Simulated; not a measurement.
Values are calculated unless marked as measured or tabulated.
All-electron atom: Sg4+ in [Rn] 5f14 6d2 (the NIST ground configuration).

Level of theory: scalar-relativistic Kohn-Sham, RPBE, spin-polarised, spherical densities, finite nucleus; open shells are filled with parallel spins first (spin-orbit coupling, left out, can overturn this in heavy ions); Fermi nuclear charge, rms radius 5.97 fm (estimated from 0.836 A^(1/3) + 0.57 fm) (a radial shooting solver on a logarithmic mesh with Libxc functionals).

Energy parts (eV):
part                       energy
total                 -1100764.87
kinetic                1394567.83
electron-nucleus      -2873709.56
Hartree                 395087.25
exchange-correlation    -16710.38

Orbitals (lengths in bohr, moments of r in powers of bohr):
| orbital | occ. | eigenvalue (eV) | <r^4> |
|---|---|---|---|
| 1s up | 1 | -165746.2 | 8.797e-08 |
| 1s down | 1 | -165746.2 | 8.797e-08 |
| 2s up | 1 | -32887.20 | 0.00001112 |
| 2s down | 1 | -32887.15 | 0.00001112 |
| 2p up | 3 | -25642.76 | 0.00001216 |
| 2p down | 3 | -25642.71 | 0.00001216 |
| 3s up | 1 | -8699.610 | 0.0003926 |
| 3s down | 1 | -8699.596 | 0.0003926 |
| 3p up | 3 | -6748.766 | 0.0005380 |
| 3p down | 3 | -6748.752 | 0.0005380 |
| 3d up | 5 | -5420.649 | 0.0004271 |
| 3d down | 5 | -5420.614 | 0.0004271 |
| 4s up | 1 | -2429.405 | 0.007437 |
| 4s down | 1 | -2429.363 | 0.007437 |
| 4p up | 3 | -1796.382 | 0.01138 |
| 4p down | 3 | -1796.345 | 0.01138 |
| 4d up | 5 | -1290.172 | 0.01387 |
| 4d down | 5 | -1290.127 | 0.01387 |
| 4f up | 7 | -798.6923 | 0.01322 |
| 4f down | 7 | -798.6505 | 0.01322 |
| 5s up | 1 | -619.6362 | 0.1138 |
| 5s down | 1 | -619.5304 | 0.1138 |
| 5p up | 3 | -412.9288 | 0.2006 |
| 5p down | 3 | -412.8452 | 0.2006 |
| 5d up | 5 | -234.1717 | 0.3659 |
| 5d down | 5 | -234.0969 | 0.3650 |
| 5f up | 7 | -70.5901 | 1.383 |
| 5f down | 7 | -70.3078 | 1.337 |
| 6s up | 1 | -131.4627 | 2.386 |
| 6s down | 1 | -130.8742 | 2.340 |
| 6p up | 3 | -80.8621 | 5.982 |
| 6p down | 3 | -79.6326 | 5.869 |
| 6d up | 2 | -40.8083 | 24.50 |
| 6d down | 0 | -39.1594 | 25.02 |

The highest occupied level is 6d up at -40.808 eV. The density falls to 0.001 e/bohr^3 at r = 3.36 bohr. The electron density at the nucleus is 2.344e+07 e/bohr^3 (large components only).

Timing: the calculation behind this took 0.53 s (wall time) on one thread (processor not recorded).
